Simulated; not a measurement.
`NC1=C[SiH]1Cl` + `NB(Cl)Br` → `NC1=C[SiH]1N` + `ClB(Cl)Br`  (redistribution)

Program: an electronic-structure code. Geometries: PBE0-D4/def2-TZVP. ΔE: electronic, gas phase. CCSD(T)/CBS is the MP2 limit (def2-TZVPP, def2-QZVPP) plus CCSD(T) − MP2 in def2-TZVPP, frozen cores. DFT in def2-TZVPP. B3LYP here is the variant with VWN-RPA as its local correlation; programs differ in this. For Br outer-core shells are correlated without core-valence functions, which leaves a few kJ/mol of doubt a bond. Scalar relativity is left out up to krypton. Each species was taken in one conformer, which may not be the lowest.

| level | ΔE (eV) |
| --- | --- |
| PBE0-D4 | 1.02 |
| B3LYP-D4 | 1.01 |
| ωB97M-V | 1.01 |
| PBE | 0.99 |

Q: What does CCSD(T)/CBS give? (Best estimate.)

A: Computed: +0.98 eV. The listed levels differ from it by 0.04, 0.03, 0.03, 0.01 eV.

Largest T1 diagnostic among the species: 0.012.

From PBE to PBE0 (25 % exact exchange), in def2-TZVPP and without D4, ΔE moves by +0.03 eV. In def2-TZVPP, CCSD(T) changes the Hartree–Fock value by −0.10 eV (the triples alone add −0.02 eV) and MP2 changes it by −0.12 eV.

CCSD(T)/CBS has its own doubt, a few kJ/mol and more with outer-core shells, so smaller differences from it don't rank the levels.

Wall times of runs on species here (4 to 11 atoms): PBE0-D4/def2-TZVPP single point (4 runs), 2.4 to 3.2 s each on 2 to 4 threads; PBE0-D4/def2-TZVP vibrational analysis (2 runs), 44 to 72 s each on 2 threads. They ran on various AMD EPYC, Arm Neoverse and Intel Xeon processors (where recorded). Some hosts were shared, and the program was a development build.
